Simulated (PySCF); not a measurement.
Computed shifts of a molecule C₃H₅GeNO, PBE/pcSseg-1 in PySCF, GIAO, gas phase, equivalent atoms averaged, in ppm (number of nuclei): ¹³C: 181.4 (1), 148.1 (1), 142.7 (1). ¹⁵N: 309.0 (1). ¹H: 7.94 (1), 7.14 (1), 7.04 (2), 6.91 (1). References: ¹³C against TMS (σ = 182.0 ppm); ⁷³Ge against GeH4 (σ = 1614.4 ppm); ¹⁵N against NH3 (σ = 267.0 ppm); ¹⁷O against H2O (σ = 334.3 ppm); ¹H against TMS (σ = 31.49 ppm), references at their B3LYP-D3(BJ)/def2-TZVP geometries, non-relativistic. The structure is a stationary point at PBE0-D3(BJ)/def2-SVP. The values are those of a single conformer.

Q: Which structure fits?
A) N#C/C=[CH]\[GeH2][OH]
B) O=C[C]1=N[CH2][GeH2]1
C) C=[CH][Ge@@H]1[N]=C[O]1
D) O=C1[CH2][GeH2][CH]=N1

A: C, C=[CH][Ge@@H]1[N]=C[O]1
